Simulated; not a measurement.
The numbers below are computed, except where a source is named.
Ionisation of neutral hassium, [Rn] 5f14 6d6 7s2, to [Rn] 5f14 6d5 7s2 as the strength of local exchange is varied. Level of theory: scalar-relativistic Kohn-Sham, Slater X-alpha exchange (alpha = 2/3 is LDA exchange), no correlation, spin-unpolarised, spherical densities, point nucleus (a radial shooting solver on a logarithmic mesh with Libxc functionals).

| alpha | E(Hs) (hartree) | exchange (hartree) | IE (eV) | -e of the level emptied (eV) | <r> of it (bohr) |
|---|---|---|---|---|---|
| 0.571 | -42504.7271 | -517.6214 | 7.396 | 3.275 (6d) | 2.175 |
| 0.667 | -42592.9015 | -605.9653 | 8.478 | 4.184 (6d) | 2.114 |
| 0.74 | -42660.0795 | -673.3966 | 9.344 | 4.925 (6d) | 2.071 |
| 0.767 | -42684.9544 | -698.3923 | 9.674 | 5.211 (6d) | 2.056 |
| 0.777 | -42694.1711 | -707.6575 | 9.797 | 5.318 (6d) | 2.051 |

NIST Atomic Spectra Database: 7.6 +/- 0.5 eV (semi-empirical). The Delta-SCF value meets it near alpha = 0.59. Spin polarisation and multiplet splitting are left out, so open shells lie too high by an amount that depends on their filling. Spin-orbit splitting is averaged out at the scalar-relativistic level.

Beside tabulated values, note that spin-unpolarised runs miss the spin-polarisation part of the exchange energy of open shells, and scalar-relativistic runs lack spin-orbit coupling.

Time and hardware: 10 timed runs behind this took 0.22 to 0.24 s of wall time each (median 0.23 s), on one thread (processor not recorded).
